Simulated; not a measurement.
`[CH3][Al-]([CH3])([F])[AsH3+]`, relaxed with RKS PBE-D4/def2-SVP from a rough embedded geometry. The force threshold is 0.03 eV/Å; the program also tests the step.

Total charge 0; spin multiplicity 1.

Start:

```xyz
14

C    -0.107    1.429    1.240
Al    0.469    0.292   -0.206
C     1.254   -1.346    0.556
F     1.739    1.113   -1.277
As   -1.479   -0.275   -1.581
H    -0.833    0.959    1.912
H     0.803    1.722    1.890
H    -0.507    2.399    0.843
H     1.606   -2.066   -0.264
H     0.520   -1.913    1.176
H     2.149   -1.125    1.181
H    -1.639   -1.857   -1.550
H    -1.240    0.256   -2.995
H    -2.735    0.413   -0.927
```

Problem. By how much does the energy fall, and how many steps does the optimiser take? (Best estimate.)

Solution. The program gave: 1.18 eV, in 8 steps.

Problem. Which bonds change most? (An estimate is asked.)

Solution. Computed: Al2–As5 from 2.451 to 2.737 Å; Al2–F4 from 1.853 to 1.705 Å; As5–H12 from 1.591 to 1.529 Å; As5–H14 from 1.574 to 1.529 Å.

Problem. Give the relaxed structure. (An estimate is asked.)

Solution. The calculation gave: 
```xyz
14

C    -0.078    1.606    1.303
Al    0.787    0.349    0.059
C     1.356   -1.473    0.540
F     1.606    1.057   -1.259
As   -1.394   -0.282   -1.469
H    -0.869    1.123    1.917
H     0.669    2.018    2.016
H    -0.533    2.474    0.781
H     1.597   -2.088   -0.353
H     0.592   -2.018    1.135
H     2.278   -1.438    1.162
H    -1.805   -1.724   -1.770
H    -1.399    0.188   -2.921
H    -2.805    0.207   -1.141
```
